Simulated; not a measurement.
The numbers below are computed, except where a source is named.
All-electron atom: Ba2.5+ in [Kr] 4d10 5s2 5p(up 3, down 2.5) (fractional occupations, a model configuration).

Code: a radial shooting solver on a logarithmic mesh with Libxc functionals. Model: scalar-relativistic Kohn-Sham, PBE, spin-polarised, spherical densities, finite nucleus; Fermi nuclear charge, rms radius 4.8378 fm.

Energy parts (eV):
total: -221338.79
kinetic: 233643.09
electron-nucleus: -534548.70
Hartree: 84926.34
exchange-correlation: -5359.52

Orbitals (lengths in bohr, moments of r in powers of bohr; <r^-3> diverges for s and p1/2):
orbital	occ.	eigenvalue (eV)	<r^2>	<r^-3>
1s up	1	-37275.79	0.0008885	-
1s down	1	-37275.76	0.0008885	-
2s up	1	-5908.059	0.01421	-
2s down	1	-5908.045	0.01421	-
2p up	3	-5300.070	0.01129	7026
2p down	3	-5300.046	0.01129	7025
3s up	1	-1262.181	0.09739	-
3s down	1	-1262.158	0.09739	-
3p up	3	-1067.236	0.09745	1382
3p down	3	-1067.209	0.09745	1382
3d up	5	-784.0478	0.08388	189.9
3d down	5	-784.0216	0.08388	189.9
4s up	1	-262.8826	0.5122	-
4s down	1	-262.8293	0.5121	-
4p up	3	-199.9848	0.5818	288.8
4p down	3	-199.9307	0.5816	288.8
4d up	5	-108.6333	0.7428	31.93
4d down	5	-108.5605	0.7418	31.95
5s up	1	-52.0122	2.934	-
5s down	1	-51.6129	2.933	-
5p up	3	-36.6485	3.902	41.42
5p down	2.5	-36.2408	3.915	41.41

The highest occupied level is 5p down at -36.241 eV. The spin density at the nucleus is -0.4523 e/bohr^3 (1s -0.1412, 2s 0.0358, 3s 0.0289, 4s 0.1115, 5s -0.4873). Spin moment in Bohr magnetons: 0.5.

Run time: the calculation behind this took 0.23 s of wall time on one thread (processor not recorded).
